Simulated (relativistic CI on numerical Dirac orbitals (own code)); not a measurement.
Method of calculation: Dirac-Coulomb-Breit CI, KLI orbitals optimised for each configuration, model QED, unscaled Slater integrals (own radial code, finite nucleus).

CI space (outside the closed core 1s2): 2s2 2p4, 2s 2p5, 2p6, 2s2 2p3 3s, 2s2 2p3 3p, 2p5 3s, 2s2 2p3 3d, 2p5 3p, 2p5 3d, 2s 2p4 3s, 2s 2p4 3p, 2s 2p4 3d, 2s2 2p3 4s, 2s2 2p3 4p, 2s2 2p3 4d, 2s2 2p3 4f, 2s2 2p2 3s2, 2s2 2p2 3s 3p, 2s2 2p3 5s, 2s2 2p2 3s 3d, 2s2 2p3 5p, 2s2 2p2 3p2, 2s2 2p3 5d, 2s2 2p3 5f, 2s2 2p3 5g, 2s 2p4 4s, 2s2 2p2 3p 3d, 2s 2p4 4p, 2s 2p4 4d, 2s 2p3 3s2, 2s 2p4 4f, 2s2 2p2 3d2, 2s 2p3 3s 3p, 2s 2p3 3s 3d, 2s 2p3 3p2, 2s 2p3 3p 3d. Levels of other configurations are missing.

At this charge energies of transitions that change n are usually good to better than 1 %, and those within a shell (Δn = 0) to a few per cent.

Outline of the computed level scheme of Th LXXXIII. Lowest level of each configuration: 2s2 2p4 3P_2 at 0.0 eV; 2s 2p5 3P°_2 at 4106.5 eV; 2p6 1S_0 at 8375.6 eV; 2s2 2p3 3s 3P°_2 at 12741.1 eV; 2s2 2p3 3p 3P_1 at 12911.1 eV; 2s2 2p3 3d 3D°_2 at 14083.3 eV; 2s 2p4 3s 5P_3 at 16756.8 eV; 2s 2p4 3p 3D°_3 at 16935.5 eV.

Some strong electric-dipole decays among the lowest 45 levels: 2s2 2p3 3d 3D°_3 → 2s2 2p4 3P_2 (5.3e+15 s⁻¹); 2s2 2p3 3d 3D°_1 → 2s2 2p4 1S_0 (3.3e+15 s⁻¹); 2s2 2p3 3d 3D°_2 → 2s2 2p4 3P_2 (2.3e+15 s⁻¹); 2s 2p4 3p 3D°_3 → 2s2 2p4 3P_2 (1.2e+15 s⁻¹); 2s2 2p3 3d 3D°_1 → 2s2 2p4 3P_2 (6.1e+14 s⁻¹); 2s 2p4 3s 3P_2 → 2s 2p5 3P°_2 (5.8e+14 s⁻¹); 2s2 2p3 3s 1D°_2 → 2s2 2p4 1D_2 (5.7e+14 s⁻¹); 2s2 2p3 3s 3S°_1 → 2s2 2p4 3P_1 (5.4e+14 s⁻¹).

LS names give the leading component of a level, which can be under half, so a name can repeat, a term be missing and a line seem to break the LS rules.

Run time: the calculation behind this took 4.5 s of wall time on one thread (processor not recorded).
